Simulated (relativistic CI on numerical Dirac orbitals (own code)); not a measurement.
Electric-dipole lines of Pa LXXXIX

Computed by Dirac-Coulomb-Breit CI, orbitals from a KLI potential per configuration, model QED (radiative potential, 1s self-energy scaled to tabulated hydrogen-like ionisation energies), unscaled Slater integrals (own radial code, finite nucleus).

CI space (outside the closed core 1s2): 2s, 2p, 3s, 3p, 3d, 4s, 4p, 4d, 4f, 5s, 5p, 5d, 5f, 5g, 6s, 6p, 6d. Levels of other configurations are missing.

| λ vac (nm) | Lower | Upper | A (s⁻¹) | E lower (eV) | E upper (eV) |
| --- | --- | --- | --- | --- | --- |
| 0.05016 | 2p 2P°_1/2 [2] | 4d 2D_3/2 [12] | 1.47e+15 | 279.9 | 24998.6 |
| 0.05937 | 2p 2P°_3/2 [3] | 4d 2D_5/2 [14] | 1.30e+15 | 4244.7 | 25127.7 |
| 0.06346 | 2s 2S_1/2 [1] | 3p 2P°_3/2 [6] | 1.05e+15 | 0.0 | 19537.1 |
| 0.06435 | 2p 2P°_1/2 [2] | 3d 2D_3/2 [7] | 4.03e+15 | 279.9 | 19548.2 |
| 0.06756 | 2s 2S_1/2 [1] | 3p 2P°_1/2 [5] | 1.99e+15 | 0.0 | 18351.8 |
| 0.07944 | 2p 2P°_3/2 [3] | 3d 2D_5/2 [8] | 3.99e+15 | 4244.7 | 19851.5 |
| 0.08102 | 2p 2P°_3/2 [3] | 3d 2D_3/2 [7] | 6.58e+14 | 4244.7 | 19548.2 |
| 0.15396 | 3p 2P°_3/2 [6] | 5d 2D_5/2 [21] | 2.18e+14 | 19537.1 | 27590.3 |
| 0.15417 | 3d 2D_3/2 [7] | 5f 2F°_5/2 [20] | 2.90e+14 | 19548.2 | 27590.3 |
| 0.15956 | 3d 2D_5/2 [8] | 5f 2F°_7/2 [23] | 2.86e+14 | 19851.5 | 27621.9 |
| 0.18465 | 3s 2S_1/2 [4] | 4p 2P°_3/2 [11] | 1.14e+14 | 18279.1 | 24993.7 |
| 0.18653 | 3p 2P°_1/2 [5] | 4d 2D_3/2 [12] | 3.29e+14 | 18351.8 | 24998.6 |
| 0.19933 | 3s 2S_1/2 [4] | 4p 2P°_1/2 [10] | 2.56e+14 | 18279.1 | 24499.2 |
| 0.22177 | 3p 2P°_3/2 [6] | 4d 2D_5/2 [14] | 4.35e+14 | 19537.1 | 25127.7 |
| 0.22222 | 3d 2D_3/2 [7] | 4f 2F°_5/2 [13] | 8.50e+14 | 19548.2 | 25127.6 |
| 0.22702 | 3p 2P°_3/2 [6] | 4d 2D_3/2 [12] | 7.83e+13 | 19537.1 | 24998.6 |
| 0.23229 | 3d 2D_5/2 [8] | 4f 2F°_7/2 [15] | 8.60e+14 | 19851.5 | 25189.0 |
| 0.23499 | 3d 2D_5/2 [8] | 4f 2F°_5/2 [13] | 5.63e+13 | 19851.5 | 25127.6 |
| 0.25132 | 3p 2P°_3/2 [6] | 4s 2S_1/2 [9] | 1.95e+14 | 19537.1 | 24470.5 |
| 0.29209 | 2s 2S_1/2 [1] | 2p 2P°_3/2 [3] | 7.56e+13 | 0.0 | 4244.7 |
| 0.31490 | 4p 2P°_3/2 [11] | 6d 2D_5/2 [29] | 5.41e+13 | 24993.7 | 28931.0 |
| 0.40988 | 4p 2P°_1/2 [10] | 5d 2D_3/2 [19] | 5.68e+13 | 24499.2 | 27524.2 |
| 0.44266 | 4s 2S_1/2 [9] | 5p 2P°_1/2 [17] | 5.81e+13 | 24470.5 | 27271.4 |
| 0.47748 | 4p 2P°_3/2 [11] | 5d 2D_5/2 [21] | 8.91e+13 | 24993.7 | 27590.3 |
| 0.47838 | 4d 2D_3/2 [12] | 5f 2F°_5/2 [20] | 1.54e+14 | 24998.6 | 27590.3 |
| 0.49708 | 4f 2F°_5/2 [13] | 5g 2G_7/2 [22] | 2.63e+14 | 25127.6 | 27621.8 |
| 0.49708 | 4d 2D_5/2 [14] | 5f 2F°_7/2 [23] | 1.62e+14 | 25127.7 | 27621.9 |
| 0.50576 | 4f 2F°_7/2 [15] | 5g 2G_9/2 [24] | 2.66e+14 | 25189.0 | 27640.4 |
| 0.54774 | 4p 2P°_3/2 [11] | 5s 2S_1/2 [16] | 6.44e+13 | 24993.7 | 27257.3 |
| 0.76472 | 5p 2P°_1/2 [17] | 6d 2D_3/2 [28] | 1.50e+13 | 27271.4 | 28892.7 |
| 0.87974 | 5p 2P°_3/2 [18] | 6d 2D_5/2 [29] | 2.63e+13 | 27521.6 | 28931.0 |
| 0.98556 | 3s 2S_1/2 [4] | 3p 2P°_3/2 [6] | 1.22e+13 | 18279.1 | 19537.1 |
| 1.0132 | 5d 2D_3/2 [19] | 6p 2P°_1/2 [26] | 1.54e+13 | 27524.2 | 28747.9 |
| 1.0177 | 5p 2P°_3/2 [18] | 6s 2S_1/2 [25] | 2.56e+13 | 27521.6 | 28739.9 |
| 1.0363 | 3p 2P°_1/2 [5] | 3d 2D_3/2 [7] | 7.09e+12 | 18351.8 | 19548.2 |
| 2.3698 | 4s 2S_1/2 [9] | 4p 2P°_3/2 [11] | 2.99e+12 | 24470.5 | 24993.7 |
| 2.4831 | 4p 2P°_1/2 [10] | 4d 2D_3/2 [12] | 2.21e+12 | 24499.2 | 24998.6 |
| 3.9438 | 3p 2P°_3/2 [6] | 3d 2D_5/2 [8] | 1.61e+11 | 19537.1 | 19851.5 |
| 4.6897 | 5s 2S_1/2 [16] | 5p 2P°_3/2 [18] | 9.81e+11 | 27257.3 | 27521.6 |
| 4.9056 | 5p 2P°_1/2 [17] | 5d 2D_3/2 [19] | 7.88e+11 | 27271.4 | 27524.2 |
| 8.1902 | 6s 2S_1/2 [25] | 6p 2P°_3/2 [27] | 3.90e+11 | 28739.9 | 28891.2 |
| 8.5592 | 6p 2P°_1/2 [26] | 6d 2D_3/2 [28] | 3.26e+11 | 28747.9 | 28892.7 |
| 9.2546 | 4p 2P°_3/2 [11] | 4d 2D_5/2 [14] | 5.35e+10 | 24993.7 | 25127.7 |
| 18.049 | 5p 2P°_3/2 [18] | 5d 2D_5/2 [21] | 1.98e+10 | 27521.6 | 27590.3 |
| 31.216 | 6p 2P°_3/2 [27] | 6d 2D_5/2 [29] | 8.44e+09 | 28891.2 | 28931.0 |

Terms are leading LS components. Brackets give the number of a level in order of energy, since labels repeat. The list gives strong lines, with weight on those to low levels, without lines whose two gauges differ by over a factor of 2.5. Levels whose partners in the same complex of configurations lie outside the list can be far off, and so can their lines. Rates are taken at the computed energies, electric ones in the length gauge.

At this charge energies of transitions that change n are usually good to better than 1 %, and those within a shell (Δn = 0) to a few per cent.

The run behind this took 1.1 s of wall time on one thread (processor not recorded).
